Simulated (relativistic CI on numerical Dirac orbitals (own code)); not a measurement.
## Lv16+: q coefficients and field-shift factors

Calculated at this level of theory: Dirac-Coulomb-Breit CI, KLI orbitals optimised for each configuration, derivatives by finite differences, unscaled Slater integrals, QED left out (own radial code, finite nucleus).

Configurations in the expansion (outside the closed core [Xe] 4f14 5d10): 5f¹⁴6s²6p⁶, 5f¹⁴6s²6p⁵6d, 5f¹⁴6s²6p⁵6f, 5f¹⁴6s6p⁶6d, 5f¹⁴6s²6p⁵7s, 5f¹³6s²6p⁶6d. Double excitations out of closed p, d and f shells are left out; levels of such configurations are missing from the list, as are those of other unlisted configurations, and high levels can miss mixing partners.

With x = (α/α₀)² − 1 an excitation energy changes as ω = ω₀ + qx; K = 2q/ω₀ is the relative enhancement. Terms are leading LS components, so labels can repeat. The field-shift factor is F = δν/δ⟨r²⟩ for the transition from the lowest level.

Lowest level 5f¹⁴6s²6p⁶ ¹S0.

| Level | ω₀ (cm⁻¹) | q (cm⁻¹) | K | F (GHz/fm²) |
| --- | --- | --- | --- | --- |
| 5f¹⁴6s²6p⁵6d ³P°0 | 484029 | 26150 | 0.108 | 244 |
| 5f¹⁴6s²6p⁵6d ³P°1 | 500238 | 30730 | 0.123 | 253 |
| 5f¹⁴6s²6p⁵6d ³F°3 | 511396 | 27140 | 0.106 | 245 |
| 5f¹⁴6s²6p⁵6d ³D°2 | 515304 | 27350 | 0.106 | 249 |
| 5f¹⁴6s²6p⁵6d ³F°4 | 567196 | 86130 | 0.304 | 335 |
| 5f¹⁴6s²6p⁵6d ¹D°2 | 574692 | 85170 | 0.296 | 346 |
| 5f¹⁴6s²6p⁵6d ³D°3 | 592510 | 85060 | 0.287 | 340 |
| 5f¹⁴6s²6p⁵6d ¹P°1 | 650697 | 76430 | 0.235 | 419 |
| 5f¹⁴6s²6p⁵7s ³P°2 | 823433 | -465700 | -1.13 | 5140 |
| 5f¹⁴6s²6p⁵7s ¹P°1 | 836682 | -435700 | -1.04 | 4840 |
| 5f¹³6s²6p⁶6d ³P°2 | 976489 | -295100 | -0.604 | 585 |
| 5f¹³6s²6p⁶6d ³H°5 | 985577 | -297200 | -0.603 | 587 |
| 5f¹³6s²6p⁶6d ³F°3 | 993742 | -296200 | -0.596 | 588 |
| 5f¹³6s²6p⁶6d ³G°4 | 998140 | -296500 | -0.594 | 590 |
| 5f¹³6s²6p⁶6d ³P°1 | 1047839 | -236000 | -0.45 | 661 |
| 5f¹³6s²6p⁶6d ³H°6 | 1051907 | -236300 | -0.449 | 678 |
| 5f¹³6s²6p⁶6d ³H°4 | 1052618 | -240000 | -0.456 | 644 |
| 5f¹³6s²6p⁶6d ³F°2 | 1053808 | -211900 | -0.402 | 609 |
| 5f¹³6s²6p⁶6d ¹D°2 | 1058676 | -197900 | -0.374 | 554 |
| 5f¹³6s²6p⁶6d ³D°3 | 1064933 | -235100 | -0.441 | 672 |
| 5f¹³6s²6p⁶6d ³F°4 | 1066202 | -236500 | -0.444 | 679 |
| 5f¹³6s²6p⁶6d ³G°5 | 1068371 | -236300 | -0.442 | 681 |
| 5f¹³6s²6p⁶6d ¹F°3 | 1070431 | -238300 | -0.445 | 649 |

At this charge energies of transitions that change n are usually good to better than 1 %, and those within a shell (Δn = 0) to a few per cent.
